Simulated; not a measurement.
Total energies of (MeBe-mu-F)2 (C₂H₆Be₂F₂) from the program at PBE-D4/def2-TZVP, gas phase (1 Eh = 27.2114 eV = 2625.5 kJ/mol). The reference geometry is relaxed at r2SCAN-D4/def2-SVP.

Cartesian coordinates in Å:
```
Be 0.747 -0.666 0.552
C 1.881 -1.630 1.330
F -0.222 0.533 0.966
Be -0.778 0.652 -0.525
C -1.882 1.631 -1.327
F 0.187 -0.549 -0.938
H 1.807 -1.584 2.430
H 2.915 -1.334 1.074
H 1.796 -2.694 1.043
H -1.380 2.448 -1.878
H -2.468 1.077 -2.082
H -2.603 2.116 -0.646
```

```
                 state   geometry  energy (Eh)
      charge 0 singlet  reference   -308.96490
      charge 1 doublet  reference   -308.60317
free Be atom (singlet)          –    -14.62825
 free C atom (triplet)          –    -37.79597
 free F atom (doublet)          –    -99.66912
 free H atom (doublet)          –     -0.49962
```

(1) Work out the vertical ionisation energy to the doublet.

(2) What is the binding energy per atom against free atoms?

(1) E(charge 1 doublet) − E(charge 0 singlet) = -308.60317 − (-308.96490) = 0.36173 Eh = 9.84 eV. For comparison, −ε of the highest occupied level is 6.99 eV at this level, 2.85 eV less.

(2) Atoms: 2 × (-14.62825) + 2 × (-37.79597) + 2 × (-99.66912) + 6 × (-0.49962) = -307.18440 Eh. Binding: -307.18440 − (-308.96490) = 1.78050 Eh = 48.45 eV, or 4.04 eV for each of 12 atoms (no zero-point energy, no counterpoise term).

Of two timed runs behind this (PBE-D4/def2-TZVP single point; inputs of 12 atoms), the shorter needed 1.7 s of wall time and the longer 3 s, on 4 threads of Arm Neoverse V1. Launch command: `dft run in.yaml --threads 4 --pin off --events-out ev --progress --plain --max-ram 3916MiB`. The hosts were shared, and the program was a development build.
